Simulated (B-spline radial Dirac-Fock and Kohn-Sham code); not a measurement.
**Scattering functions of Ga⁹⁺**

System: the Ga⁹⁺ ion, configuration [Ar] 3d4.

Input of the calculation (task.json; shells as n, l, electrons):

```json
{"items": [{
  "Z": 31,
  "q": 9,
  "cfg": [[1, 0, 2], [2, 0, 2], [2, 1, 6], [3, 0, 2], [3, 1, 6], [3, 2, 4]],
  "A": 69,
  "rrms": 3.9973,
  "do": ["scatter"],
  "s": [0.0, 0.05, 0.07, 0.08, 0.11, 0.13, 0.17, 0.21, 0.26, 0.33, 0.41, 0.51, 0.64, 0.8, 1.0, 1.26, 1.57, 1.97, 2.47, 3.09, 3.87, 4.84, 6.06],
  "pz": [0, 0.1, 0.2, 0.3, 0.4, 0.5, 0.6, 0.8, 1.0, 1.2, 1.4, 1.6, 1.8, 2.0, 2.5, 3.0, 4.0, 5.0, 7.0, 10.0, 15.0, 20.0, 30.0, 40.0, 60.0, 100.0],
  "hv_scatter": [1000, 5000, 8047.8, 10000, 30000, 50000, 200000, 500000]
}]}
```

Launch: `python xray_run.py task.json out`

These are calculated numbers from a B-spline atomic structure program; the model is configuration-average Dirac-Fock orbitals. f₀ is the Fourier transform of the spherical electron density, S the Waller-Hartree incoherent function, and s = sin θ/λ.

```tsv
s (Å⁻¹)	f₀	S
0	22.000	0.000
0.05	21.896	0.102
0.07	21.798	0.198
0.08	21.736	0.258
0.11	21.506	0.481
0.13	21.315	0.665
0.17	20.849	1.109
0.21	20.283	1.640
0.26	19.457	2.398
0.33	18.136	3.573
0.41	16.498	4.976
0.51	14.437	6.680
0.64	12.011	8.661
0.8	9.683	10.662
1	7.794	12.567
1.26	6.446	14.336
1.57	5.477	15.847
1.97	4.408	17.304
2.47	3.216	18.596
3.09	2.195	19.594
3.87	1.546	20.307
4.84	1.210	20.841
6.06	0.987	21.282
```

f₀ starts at the number of electrons, 22, and has fallen to half at s ≈ 0.71 Å⁻¹. The sum of ⟨r²⟩ over the electrons is 5.643 bohr².
